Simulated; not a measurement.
Compare A (`OC1([SiH3])CC1`) with its isomer B (`CC(C)O[SiH]`).

Gas-phase electronic energies from the program, PBE0-D4/def2-TZVP geometries. CCSD(T)/CBS is the MP2 limit (def2-TZVPP, def2-QZVPP) plus CCSD(T) − MP2 in def2-TZVPP, frozen cores. DFT in def2-TZVPP. B3LYP here is the variant with VWN-RPA as its local correlation; programs differ in this. Each species was taken in one conformer, which may not be the lowest.

A:

```xyz
13

O     0.269   -0.202    1.761
C     0.035   -0.082    0.376
Si    1.393    0.777   -0.580
C    -0.664   -1.267   -0.214
C    -1.405    0.022   -0.060
H     0.169    0.670    2.155
H     0.994    0.890   -2.009
H     2.671    0.026   -0.480
H     1.601    2.145   -0.026
H    -0.895   -2.058    0.489
H    -0.387   -1.601   -1.206
H    -2.134    0.079    0.739
H    -1.646    0.599   -0.945
```

B:

Z-matrix (Å, degrees):
```
C
C 1 1.513
H 1 1.092 2 110.5
H 1 1.092 2 110.7 3 120.1
H 1 1.093 2 110.2 3 -120.0
C 2 1.513 1 112.7 3 59.5
O 2 1.427 1 108.5 3 179.6
H 2 1.101 1 109.2 3 -62.1
H 6 1.093 2 110.2 1 60.6
H 6 1.092 2 110.7 1 -179.6
H 6 1.092 2 110.5 1 -59.4
Si 7 1.647 2 122.5 1 118.8
H 12 1.533 7 94.3 2 180.0
```

Task: Which isomer does CCSD(T)/CBS put lower? Give the gap. (Estimate.)

Result: The calculation gave: B, by 97.7 kJ/mol.

Task: Give E(B) − E(A) in kJ/mol with PBE-D4, r2SCAN-D4, ωB97M-V, B3LYP-D4, HF/def2-TZVPP, MP2/def2-TZVPP, PBE0-D4. (Estimate.)

Result: the program gave: PBE-D4 -84.7, r2SCAN-D4 -80.4, ωB97M-V -97.5, B3LYP-D4 -103.8, HF/def2-TZVPP -103.8, MP2/def2-TZVPP -86.4, PBE0-D4 -79.3. None reverses the order clearly.

Largest T1 diagnostic: 0.014.

From PBE to PBE0 (25 % exact exchange), in def2-TZVPP and without D4, E(B) − E(A) moves by +5.6 kJ/mol. In def2-TZVPP, CCSD(T) changes the Hartree–Fock value by +3.6 kJ/mol (the triples alone add +1.5 kJ/mol) and MP2 changes it by +17.4 kJ/mol.

Wall-clock times of runs on species here (13 atoms): PBE-D4/def2-TZVPP single point (2 runs), 1.8 to 3 s each; r2SCAN-D4/def2-TZVPP single point (2 runs), 3.1 to 5.5 s each; wB97M-V/def2-TZVPP single point (2 runs), 7.5 to 13 s each; B97M-V/def2-TZVPP single point, 11 s; MP2/def2-QZVPP single point (2 runs), 20 to 34 s each; PBE0-D4/def2-TZVP vibrational analysis, 3.2 min. They ran on 4 threads of Arm Neoverse V1 or Intel Xeon Platinum 8488C. The hosts were shared, and the program was a development build.
